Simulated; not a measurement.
Consider the substitution at a C–Si bond: `CC[Si]F` + `NCN` → `CCNCN` + `F[SiH]`.

Gas-phase electronic energies from the program, PBE0-D4/def2-TZVP geometries. CCSD(T)/CBS is the MP2 limit (def2-TZVPP, def2-QZVPP) plus CCSD(T) − MP2 in def2-TZVPP, frozen cores. This one scheme is used for every species. Functionals use def2-TZVPP. B3LYP here is the variant with VWN-RPA as its local correlation; programs differ in this. One conformer a species, not always the lowest.

`CC[Si]F`:

Cartesian coordinates in Å:
```
C -0.069 0.582 -0.749
C -0.266 -0.685 0.073
Si 0.165 -0.678 1.915
F 1.143 0.613 1.973
H 0.950 0.961 -0.653
H -0.266 0.413 -1.811
H -0.738 1.378 -0.415
H 0.368 -1.504 -0.314
H -1.287 -1.080 -0.020
```

`NCN`:

Cartesian coordinates in Å:
```
N -0.951 -0.680 0.656
C 0.363 -0.308 0.199
N 0.399 0.973 -0.499
H -1.377 0.106 1.133
H -1.551 -0.916 -0.124
H 0.747 -1.146 -0.398
H 1.018 -0.214 1.070
H 1.352 1.297 -0.610
H 0.002 0.888 -1.427
```

`CCNCN`:

```xyz
15

C     1.089    0.296    1.630
C     1.303    0.217    0.123
N     0.141    0.468   -0.704
C    -0.940   -0.473   -0.561
N    -1.959   -0.130   -1.526
H     0.378   -0.456    1.979
H     0.706    1.280    1.918
H     2.029    0.135    2.164
H     1.689   -0.774   -0.139
H     2.077    0.932   -0.171
H    -0.216    1.406   -0.566
H    -0.504   -1.478   -0.689
H    -1.422   -0.463    0.432
H    -1.597   -0.242   -2.465
H    -2.775   -0.719   -1.423
```

`F[SiH]`:

Cartesian coordinates in Å:
```
F -1.006 0.121 0.717
Si 0.348 0.609 -0.010
H 0.658 -0.730 -0.707
```

```json
{"level": "r2SCAN-D4", "ΔE (kcal/mol)": "18.2", "difference from CCSD(T)/CBS": "1.4"}
{"level": "B3LYP-D4", "ΔE (kcal/mol)": "16.9", "difference from CCSD(T)/CBS": "0.1"}
{"level": "ωB97X-V", "ΔE (kcal/mol)": "16.2", "difference from CCSD(T)/CBS": "-0.6"}
{"level": "B2PLYP", "ΔE (kcal/mol)": "17.0", "difference from CCSD(T)/CBS": "0.2"}
{"level": "PBE", "ΔE (kcal/mol)": "18.3", "difference from CCSD(T)/CBS": "1.5"}
{"level": "PBE0", "ΔE (kcal/mol)": "17.8", "difference from CCSD(T)/CBS": "1.0"}
{"level": "B3LYP", "ΔE (kcal/mol)": "17.2", "difference from CCSD(T)/CBS": "0.4"}
{"level": "MP2/def2-TZVPP", "ΔE (kcal/mol)": "16.9", "difference from CCSD(T)/CBS": "0.1"}
{"level": "SCS-MP2/def2-TZVPP", "ΔE (kcal/mol)": "15.8", "difference from CCSD(T)/CBS": "-1.0"}
{"level": "CCSD(T)/def2-TZVPP", "ΔE (kcal/mol)": "15.9", "difference from CCSD(T)/CBS": "-0.9"}
{"level": "HF/def2-QZVPP", "ΔE (kcal/mol)": "14.5", "difference from CCSD(T)/CBS": "-2.3"}
{"level": "MP2/def2-QZVPP", "ΔE (kcal/mol)": "17.4", "difference from CCSD(T)/CBS": "0.6"}
{"level": "SCS-MP2/def2-QZVPP", "ΔE (kcal/mol)": "16.3", "difference from CCSD(T)/CBS": "-0.5"}
{"level": "HF/CBS(def2)", "ΔE (kcal/mol)": "14.5", "difference from CCSD(T)/CBS": "-2.3"}
{"level": "MP2/CBS(def2)", "ΔE (kcal/mol)": "17.8", "difference from CCSD(T)/CBS": "1.0"}
{"level": "CCSD/CBS(def2)", "ΔE (kcal/mol)": "16.6", "difference from CCSD(T)/CBS": "-0.2"}
{"level": "CCSD(T)/CBS", "ΔE (kcal/mol)": "16.8", "difference from CCSD(T)/CBS": "0"}
```

Largest T1 diagnostic among the species: 0.015.

In def2-TZVPP, CCSD(T) changes the Hartree–Fock value by +1.4 kcal/mol (the triples alone add +0.3 kcal/mol) and MP2 changes it by +2.4 kcal/mol.

CCSD(T)/CBS has its own doubt, a few kJ/mol and more with outer-core shells, so smaller differences from it don't rank the levels.

Wall times of runs on species here (3 to 15 atoms): PBE0-D4/def2-TZVPP single point (4 runs), 0.4 to 3.3 s each on 2 to 4 threads; r2SCAN-D4/def2-TZVPP single point (4 runs), 1 to 5.5 s each on 2 to 4 threads; CCSD(T)/def2-QZVPP single point, 4.4 s on 2 threads; PBE0-D4/def2-TZVP relaxation (4 runs), 3 to 25 s each on 2 to 4 threads; MP2/def2-QZVPP single point (3 runs), 14 to 32 s each on 2 to 4 threads; PBE0-D4/def2-TZVP vibrational analysis (3 runs), 3.7 to 66 s each on 2 threads. They ran on Arm Neoverse V1 or Arm Neoverse V2 (where recorded). Some hosts were shared, so the times are rough. The program was a development build.
